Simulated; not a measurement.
Input:

Input:
```yaml
crystal:
  periodic: [false, false, false]
  atoms:
    - {symbol: Hg, position_ang: [0.00000000, 0.00000000, 0.00000000]}
    - {symbol: I, position_ang: [0.00000000, 0.00000000, 3.03933217]}
    - {symbol: I, position_ang: [-0.00000000, -0.00000000, -3.03933217]}
basis:
  gaussian:
    orbitals: def2-TZVPP
hamiltonian:
  xc: pbe
total_charge: -1
magnetization: {spin_polarized: true, initial_magnetization: 1}
correlation: {method: rpa, electrons: outside_noble_gas}
```

### Question
Predict the final energy.

### Answer
-746.98140 Eh (RPA@PBE/def2-TZVPP). The basis has 159 functions.
